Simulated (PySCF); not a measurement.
Excitations are Tamm–Dancoff values on a coarser integration grid. The basis has no diffuse functions, so Rydberg states are missing or too high.

Z-matrix (Å, degrees):
```
Si
N 1 1.7077
H 2 1.0055 1 120.91
H 2 1.0055 3 112.61 1 154.07
N 1 1.7123 2 104.26 3 -168.72
H 5 1.0058 1 121.01 2 -156.56
H 5 1.0067 6 111.98 1 155.49
N 1 1.7123 2 104.34 3 -39.14
H 8 1.0058 1 120.95 2 155.79
H 8 1.0066 9 111.98 1 -155.63
H 1 1.4829 2 119.69 3 76.03
```
Charge 0, multiplicity 1.

What S1 excitation (TDA), HOMO–LUMO gap, T1 excitation (TDA), HOMO and LUMO does TPSSh-D3(BJ)/def2-TZVP // CAM-B3LYP-D3(BJ)/def2-TZVP (PySCF) give?


The S1 excitation (TDA) is 6.40 eV and the HOMO–LUMO gap is 6.86 eV. The T1 excitation (TDA) is 6.12 eV and the HOMO is -6.00 eV. The LUMO comes out as 0.86 eV.
